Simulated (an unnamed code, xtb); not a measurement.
One start relaxed at several levels (xtb for GFN2-xTB, else the unnamed code in def2-TZVP; correlated levels with the program's default frozen cores; the unnamed code runs restricted): SiF2Cl2, start shape: square pyramidal with the centre at the apex.

```xyz
5

Si     0.1165     0.4930     0.4079
F     -0.1814     1.1440    -1.1006
F     -1.5385     0.2915     0.3177
Cl    -0.0587    -1.5046     1.0866
Cl     1.6620    -0.4236    -0.7115
```
Charge 0, spin multiplicity 1.

MP2 started from a stationary point reached with PBE/def2-TZVP. The start has about Cs symmetry, which a relaxation tends to keep; saddle points are then followed down their imaginary modes, and whether a run stops on one can hang on numerical noise. Bonds are judged by distance (1.2 times the sum of covalent radii, 1.32 for bridging hydrogen, 1.5 where pieces are held stiffly; atoms across a flat four-ring of two O, N, S or halogen bridges, and doubly bridged s-block atoms, are not joined).

| level | first stationary point | lowering from it (kcal/mol) | final structure | point group | Cl–Si bonds (Å) | F–Si bonds (Å) | lowest mode (cm⁻¹) | rough cost (core-s, shared machine) |
|---|---|---|---|---|---|---|---|---|
| GFN2-xTB | first-order saddle, 138i cm⁻¹ | 32.4 | same bonds, tetrahedral | C2v | 1.973 | 1.595 | 129 | - |
| PBE | first-order saddle, 169i cm⁻¹ | 56.0 | same bonds, tetrahedral | C2v | 2.024 | 1.590 | 164 | 100 |
| PBE0 | first-order saddle, 179i cm⁻¹ | 60.3 | same bonds, tetrahedral | C2v | 2.008 | 1.571 | 170 | 200 |
| MP2 | first-order saddle, 186i cm⁻¹ | 63.7 | same bonds, tetrahedral | C2v | 2.009 | 1.574 | 174 | 400 (from a pre-relaxed start) |
